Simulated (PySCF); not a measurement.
Constitutional and geometric isomers with formula CH3B2N. Isolated molecules, 0 K electronic values unless said otherwise. One relaxed conformer stands for each flexible species; it need not be the lowest. Strings in code marks are SMILES. All members: neutral, multiplicity 1. Level: PBE0-D3(BJ)/def2-TZVP (PySCF). Delta-SCF ions had no search for a lower state.  The removal energy is E(N − 1 electrons) − E(N electrons) at the parent's geometry; ε(HOMO) is measured against the vacuum level.

| species | −ε(HOMO) (eV) | vertical ionisation energy (Delta-SCF) (eV) |
|---|---|---|
| `B=BN=C` (B–B–N–C torsion 35°) | 5.33 | 7.27 |
| `B=NB=C` (B–N–B–C torsion 3°) | 5.87 | 7.93 |
| `BB=C=N` (H–B–B–C torsion 105°) | 6.41 | withheld |
| `B=C=BN` (C–B–N–H torsion 75°) | 6.45 | 8.54 |
| `[H]/B=C\B=N` (B–C–B–N torsion 0°) | 6.93 | 9.03 |
| `NB1B=C1` (H–N–B–C torsion 180°) | 7.11 | 9.26 |
| `BBC#N` (H–B–B–C torsion 91°) | 9.04 | 11.30 |

Task: Fit vertical ionisation energy (Delta-SCF) = a + b·x to the 6 complete rows by least squares, with x = −ε(HOMO) in eV. Give a, b and the rms residual, and predict the withheld value.

Result: Means of the 6 rows: x̄ = 6.7883, ȳ = 8.8883 eV. Σ(x − x̄)² = 8.2781 and Σ(x − x̄)(y − ȳ) = 8.9279, so b = 1.078 and a = ȳ − b·x̄ = 1.571 eV. The rms residual is 0.027 eV. At x = 6.41 the line gives 8.48 eV. The run for `BB=C=N` (H–B–B–C torsion 105°) gave 8.49 eV, so the line is off by 0.01 eV, within twice the rms residual.

Codes: PySCF.
